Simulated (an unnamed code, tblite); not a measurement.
Cost and result up the ladder for Cu(CO)(SMe) (C₂H₃CuOS) (8 atoms). Charge 0, multiplicity 1. Geometry: r2SCAN-D4/def2-SVP.

```xyz
8

Cu   -1.1463   -0.7960    0.2756
C    -1.9902   -1.3205    1.7625
O    -2.5083   -1.6394    2.7291
S    -0.1700   -0.1914   -1.5140
C     1.2299    0.8252   -0.8924
H     0.8801    1.7040   -0.3312
H     1.7920    1.1791   -1.7691
H     1.9128    0.2389   -0.2604
```

The unnamed code on 4 threads of AMD EPYC 9R45 on a shared host; xTB runs through tblite. Times are rough, summed over both states, and most runs start from the orbitals of an earlier one. PBE0-D4/def2-TZVP serves as the yardstick here, not as an exact answer. The other state is a doublet.

The xTB rows come from tblite.

Raw xTB energies of ions are shifted by several eV.

```json
{"level": "GFN2-xTB", "functions": "33", "wall time": "—", "vertical IE (eV)": "12.85", "difference from PBE0-D4/def2-TZVP (eV)": "4.92"}
{"level": "GFN1-xTB", "functions": "36", "wall time": "—", "vertical IE (eV)": "13.88", "difference from PBE0-D4/def2-TZVP (eV)": "5.95"}
{"level": "PBE-D4/def2-TZVP", "functions": "193", "wall time": "2 s", "vertical IE (eV)": "8.06", "difference from PBE0-D4/def2-TZVP (eV)": "0.12"}
{"level": "PBE0-D4/def2-TZVP", "functions": "193", "wall time": "3.3 s", "vertical IE (eV)": "7.93", "difference from PBE0-D4/def2-TZVP (eV)": "0.00"}
{"level": "r2SCAN-D4/def2-TZVP", "functions": "193", "wall time": "3.9 s", "vertical IE (eV)": "8.02", "difference from PBE0-D4/def2-TZVP (eV)": "0.09"}
```
